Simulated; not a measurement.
**Ligand exchange: BH2(CH3) + Ga(CH3)(NH2)2 → BH2(NH2) + Ga(CH3)2(NH2)**

Species: BH2(CH3), singlet; Ga(CH3)(NH2)2, singlet; BH2(NH2), singlet; Ga(CH3)2(NH2), singlet. The partners trade CH3 for NH2: B–CH3 and Ga–NH2 bonds give way to B–NH2 and Ga–CH3.

Shapes, held fixed at every level: PBE0-D4/def2-TZVP. Programs: an electronic-structure code. Electronic energies: no zero-point or thermal term.

| level | kind | ΔE (kJ/mol) | less CCSD(T)/def2-TZVPP |
| --- | --- | --- | --- |
| HF/def2-SVP | Hartree–Fock | -91.2 | +7.3 |
| B3LYP-D4/def2-TZVPP | global hybrid | -100.8 | -2.3 |
| wB97M-V/def2-TZVPP | range-separated hybrid | -99.9 | -1.4 |
| B2PLYP/def2-TZVPP | double hybrid | -99.2 | -0.7 |
| MP2/def2-SVP | perturbation theory | -108.0 | -9.5 |
| CCSD/def2-TZVPP | coupled cluster or CI | -95.7 | +2.8 |
| CCSD(T)/def2-TZVPP | coupled cluster or CI | -98.5 | 0.0 |

The highest level, CCSD(T)/def2-TZVPP, gives ΔE = -98.5 kJ/mol; the levels span -108.0 to -91.2. The column of differences is taken from that level and isn't an error. No measured value is set beside it here. Relativity is left out for Ga unless named. Correlated rows may include outer-core shells of Ga, which these sets cover unevenly.

Cost: 23 timed runs behind this (inputs of 6 to 12 atoms) took 0.35 s to 3.8 min of wall time each (median 4.2 s), on 2 to 4 threads (processor not recorded). Of these: CCSD(T)/def2-SVP single point (4 runs), 0.35 to 8.5 s each; CCSD(T)/def2-TZVPP single point (4 runs), 2.1 s to 3.8 min each. Each time covers all that its run computed. The program was a development build.
